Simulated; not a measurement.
## Ligand exchange: SiHI3 + HOI → SiI4 + H2O

Species: SiHI3 (triiodosilane) `I[SiH](I)I`, singlet; HOI (hypoiodous acid) `OI`, singlet; SiI4 `I[Si](I)(I)I`, singlet; H2O (water) `O`, singlet. The partners trade H for I: Si–H and O–I bonds give way to Si–I and O–H.

Shapes, held fixed at every level: PBE0-D4/def2-TZVP. Programs: an electronic-structure code. The zero-point and thermal change to 298 K, harmonic and unscaled (PBE0-D4/def2-TZVP), is +8.0 kJ/mol.

**The experiment to reproduce.** Tabulated heats of formation (Active Thermochemical Tables, NIST-JANAF tables): SiHI3 -74.5 (JANAF); HOI -61.3 (ATcT); SiI4 -110.5 (JANAF); H2O -241.8 (ATcT) kJ/mol, which give ΔH(298 K) = -216.5 kJ/mol.

| level | kind | ΔH (kJ/mol) | computed − measured | core time (all species) |
| --- | --- | --- | --- | --- |
| PBE-D4/def2-TZVPP | GGA | -212.4 | +4.1 | 22 s |
| BHLYP-D4/def2-TZVPP | global hybrid | -227.5 | -11.0 | 44 s |
| PBE0-D4/def2-TZVPP | global hybrid | -225.3 | -8.8 | 32 s |
| wB97X-V/def2-TZVPP | range-separated hybrid | -209.5 | +7.0 | 68 s |
| B2PLYP/def2-TZVPP | double hybrid | -208.7 | +7.8 | 56 s |
| MP2/def2-SVP | perturbation theory | -234.9 | -18.4 | – |
| CCSD(T)/def2-SVP | coupled cluster or CI | -215.9 | +0.6 | 39 s |
| CCSD(T)/def2-TZVPP | coupled cluster or CI | -216.6 | -0.1 | 4.7 min |

Nearest: CCSD(T)/def2-TZVPP (-0.1); farthest: MP2/def2-SVP (-18.4). 6 of 8 levels lie within 10 kJ/mol. The heats of SiI4 come from older tables and can be uncertain by 10 kJ/mol or more. The tabulated value of SiHI3 is in doubt (older tables, estimates, or at odds with other calculations) and kept here. For atoms past krypton def2 sets carry core potentials with scalar relativity. Outer-core shells of I are correlated in most correlated rows, in sets that cover them unevenly. Core time is wall time times threads, on shared x86 and Arm servers, and rough.

Run times: 32 timed runs behind this (inputs of 3 to 5 atoms) took 0.15 to 66 s of wall time each (median 2 s), on 2 to 4 threads of various AMD EPYC, Arm Neoverse and Intel Xeon processors (where recorded), plus one NVIDIA H100 GPU for 3 of the runs. Among them: PBE-D4/def2-TZVPP single point (4 runs), 0.25 to 6 s each on 2 to 4 threads; PBE0-D4/def2-TZVP vibrational analysis (4 runs), 0.8 to 66 s each on 2 to 4 threads, plus one NVIDIA H100 GPU for one of the runs. Each time covers all that its run computed. Some hosts and some GPUs were shared, so the times are rough. The program was a development build.
